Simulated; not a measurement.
All-electron atom: No2+ in [Xe] 4f14 5d10 5f14 6s1 6p6 7s1 (not the ground configuration).

All-electron calculation, scalar-relativistic Kohn-Sham, PBEsol, spin-polarised, spherical densities, point nucleus; open shells are filled with parallel spins first (spin-orbit coupling, left out, can overturn this in heavy ions). Program: a radial shooting solver on a logarithmic mesh with Libxc functionals.

Energy parts (hartree):
part                       energy
total                 -36580.9679
kinetic                45524.8399
electron-nucleus      -94876.3110
Hartree                13333.7341
exchange-correlation    -563.2309

Orbitals (lengths in bohr, moments of r in powers of bohr; <r^-3> diverges for s and p1/2):
1s up: occ. 1; eigenvalue (hartree) -5528.942; <r^4> 1.094e-07; <1/r> 151.4
1s down: occ. 1; eigenvalue (hartree) -5528.938; <r^4> 1.094e-07; <1/r> 151.4
2s up: occ. 1; eigenvalue (hartree) -1077.770; <r^4> 0.00001418; <1/r> 35.67
2s down: occ. 1; eigenvalue (hartree) -1077.768; <r^4> 0.00001418; <1/r> 35.67
2p up: occ. 3; eigenvalue (hartree) -855.2239; <r^4> 0.00001474; <1/r> 27.62; <r^-3> 74820
2p down: occ. 3; eigenvalue (hartree) -855.2216; <r^4> 0.00001474; <1/r> 27.62; <r^-3> 74820
3s up: occ. 1; eigenvalue (hartree) -281.1562; <r^4> 0.0005002; <1/r> 12.95
3s down: occ. 1; eigenvalue (hartree) -281.1541; <r^4> 0.0005002; <1/r> 12.95
3p up: occ. 3; eigenvalue (hartree) -220.8909; <r^4> 0.0006592; <1/r> 10.75; <r^-3> 18920
3p down: occ. 3; eigenvalue (hartree) -220.8888; <r^4> 0.0006592; <1/r> 10.75; <r^-3> 18920
3d up: occ. 5; eigenvalue (hartree) -177.4210; <r^4> 0.0005180; <1/r> 9.831; <r^-3> 1885
3d down: occ. 5; eigenvalue (hartree) -177.4189; <r^4> 0.0005180; <1/r> 9.831; <r^-3> 1885
4s up: occ. 1; eigenvalue (hartree) -76.19447; <r^4> 0.009623; <1/r> 5.673
4s down: occ. 1; eigenvalue (hartree) -76.19117; <r^4> 0.009622; <1/r> 5.673
4p up: occ. 3; eigenvalue (hartree) -56.63700; <r^4> 0.01433; <1/r> 4.812; <r^-3> 5250
4p down: occ. 3; eigenvalue (hartree) -56.63326; <r^4> 0.01432; <1/r> 4.812; <r^-3> 5250
4d up: occ. 5; eigenvalue (hartree) -40.07370; <r^4> 0.01753; <1/r> 4.336; <r^-3> 486.0
4d down: occ. 5; eigenvalue (hartree) -40.06960; <r^4> 0.01753; <1/r> 4.336; <r^-3> 486.1
4f up: occ. 7; eigenvalue (hartree) -23.53276; <r^4> 0.01739; <1/r> 3.996; <r^-3> 112.7
4f down: occ. 7; eigenvalue (hartree) -23.52888; <r^4> 0.01739; <1/r> 3.996; <r^-3> 112.7
5s up: occ. 1; eigenvalue (hartree) -18.20269; <r^4> 0.1533; <1/r> 2.638
5s down: occ. 1; eigenvalue (hartree) -18.19673; <r^4> 0.1532; <1/r> 2.638
5p up: occ. 3; eigenvalue (hartree) -11.89775; <r^4> 0.2669; <1/r> 2.218; <r^-3> 1380
5p down: occ. 3; eigenvalue (hartree) -11.89087; <r^4> 0.2664; <1/r> 2.218; <r^-3> 1381
5d up: occ. 5; eigenvalue (hartree) -6.17584; <r^4> 0.5101; <1/r> 1.864; <r^-3> 107.6
5d down: occ. 5; eigenvalue (hartree) -6.16447; <r^4> 0.5076; <1/r> 1.866; <r^-3> 107.8
6s up: occ. 1; eigenvalue (hartree) -3.14152; <r^4> 3.648; <1/r> 1.116
6s down: occ. 0; eigenvalue (hartree) -3.11068; <r^4> 3.648; <1/r> 1.116
6p up: occ. 3; eigenvalue (hartree) -1.69013; <r^4> 10.15; <1/r> 0.8505; <r^-3> 208.5
6p down: occ. 3; eigenvalue (hartree) -1.66032; <r^4> 10.07; <1/r> 0.8506; <r^-3> 208.2
5f up: occ. 7; eigenvalue (hartree) -0.99718; <r^4> 3.411; <1/r> 1.302; <r^-3> 13.51
5f down: occ. 7; eigenvalue (hartree) -0.97547; <r^4> 3.326; <1/r> 1.307; <r^-3> 13.63
7s up: occ. 1; eigenvalue (hartree) -0.68160; <r^4> 143.7; <1/r> 0.4187
7s down: occ. 0; eigenvalue (hartree) -0.63987; <r^4> 142.5; <1/r> 0.4207

The highest occupied level is 7s up at -18.547 eV. The configuration is held as typed, so some empty levels lie below it. Summed over all electrons, <r^2> = 57.58 bohr^2, which gives a Langevin (diamagnetic) susceptibility term of -45.6 x 10^-6 cm^3/mol.

The run behind this took 0.42 s on one thread (processor not recorded).
